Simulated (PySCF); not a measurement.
Al(H)2(OH)(OMe2) (C2H9AlO2), SMILES COC.[AlH2][OH] (of its parts, which are bonded in the computed structure), neutral, multiplicity 1.

Geometry: PBE0-D3(BJ)/def2-SVP. The structure was generated by enumeration; whether it is a known compound was not checked.

These are TDDFT-PBE/def2-SVPD (PySCF) values and carry that method's errors.

Vertical excitations. Isolated molecule, no solvent.

**Question.** List the lowest excited states. (An estimate is asked for; the answer gives what the named calculation found.)

**Answer.** 
```tsv
state	energy (eV)	λ (nm)	f	main pairs
S1	5.47	227	0.010	HOMO→LUMO 99 %
S2	5.68	218	0.003	HOMO→LUMO+1 99 %
S3	5.99	207	0.004	HOMO→LUMO+2 99 %
S4	6.36	195	0.018	HOMO−1→LUMO 93 %
S5	6.52	190	0.005	HOMO→LUMO+3 96 %
S6	6.59	188	0.022	HOMO−1→LUMO+1 91 %
S7	6.66	186	0.010	HOMO−2→LUMO 98 %
S8	6.76	183	0.026	HOMO→LUMO+4 87 %
S9	6.86	181	0.023	HOMO−1→LUMO+2 90 %
S10	6.91	179	0.033	HOMO−2→LUMO+1 84 %
T1	5.34	232	0	HOMO→LUMO 83 %, HOMO→LUMO+1 16 %
T2	5.48	226	0	HOMO→LUMO+1 83 %, HOMO→LUMO 16 %
T3	5.86	212	0	HOMO→LUMO+2 98 %
T4	6.20	200	0	HOMO−1→LUMO 86 %
```
Triplets are in the Tamm–Dancoff approximation, which puts them higher than full response would, so one can lie above its singlet here.
